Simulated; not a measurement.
Reactions of CH7FSi2, SMILES `C[SiH2][SiH2]F`.

Gas-phase electronic energies from the program, PBE0-D4/def2-TZVP geometries. CCSD(T)/CBS adds triple-zeta CCSD(T) − MP2 to the extrapolated MP2 energy (def2 sets, frozen cores). This one scheme is used for every species. Functionals use def2-TZVPP. def2 core potentials past Kr. For Br, W outer-core shells are correlated without core-valence functions, which leaves a few kJ/mol of doubt a bond. Scalar relativity is left out up to krypton. One conformer a species, not always the lowest.

```tsv
reaction	CCSD(T)/CBS(def2) (eV)
`C[SiH2][SiH2]F` + `CC(C)(C)C(C)(C)C` → `C[SiH2][SiH](C)F` + `CC(C)C(C)(C)C`	?
`C[SiH2][SiH2]F` + `CC(=O)O[SiH3]` → `O=C(O[SiH3])[SiH2]F` + `C[SiH2]C`	-0.07
`C[SiH2][SiH2]F` + `O[SiH2][SiH]([SiH3])Cl` → `C[SiH2][SiH](F)[SiH3]` + `O[SiH2][SiH2]Cl`	0.07
`C[SiH2][SiH2]F` + H–F → `C[SiH2]F` + `F[SiH3]`	?
`C[SiH2][SiH2]F` + `[NH2][W](=[O])(=[O])[OH]` → `C[O][W]([NH2])(=[O])=[O]` + `F[SiH2][SiH3]`	0.91
`C[SiH2][SiH2]F` + `C=C[SiH2]O[SiH2]F` → `C=C[SiH2][SiH2]C` + `F[SiH2]O[SiH2]F`	-0.27
`C[SiH2][SiH2]F` + CH₃OH → `CO[SiH2][SiH2]F` + CH₄	-0.91
`C[SiH2][SiH2]F` + `OB[SiH3]` → `C[SiH2]OB[SiH3]` + `F[SiH3]`	-1.02
`C[SiH2][SiH2]F` + `O=C(O)c1ccc(Cl)cc1` → `COC(=O)c1ccc(Cl)cc1` + `F[SiH2][SiH3]`	0.84
`C[SiH2][SiH2]F` + `CC([SiH3])Br` → `CC([SiH3])[SiH2]F` + `C[SiH2]Br`	?
```

Question: Fill in the missing values. (Best estimate.)

Answer: The calculation gave: `C[SiH2][SiH2]F` + `CC(C)(C)C(C)(C)C` → `C[SiH2][SiH](C)F` + `CC(C)C(C)(C)C`: -0.51 eV; `C[SiH2][SiH2]F` + H–F → `C[SiH2]F` + `F[SiH3]`: -1.50 eV; `C[SiH2][SiH2]F` + `CC([SiH3])Br` → `CC([SiH3])[SiH2]F` + `C[SiH2]Br`: -1.71 eV.

Largest T1 diagnostic: 0.022, for `[NH2][W](=[O])(=[O])[OH]`.

Wall times of runs on species here (2 to 26 atoms): PBE0-D4/def2-TZVPP single point (29 runs), 0.15 to 7 s each on 2 to 6 threads, plus one NVIDIA H100 GPU for 6 of the runs; PBE0-D4/def2-TZVP vibrational analysis (21 runs), 1.2 s to 2.9 min each on 2 to 4 threads, plus one NVIDIA H100 GPU for 2 of the runs. They ran on various AMD EPYC, Arm Neoverse and Intel Xeon processors (where recorded). Some hosts and some GPUs were shared with other jobs. The program was a development build.
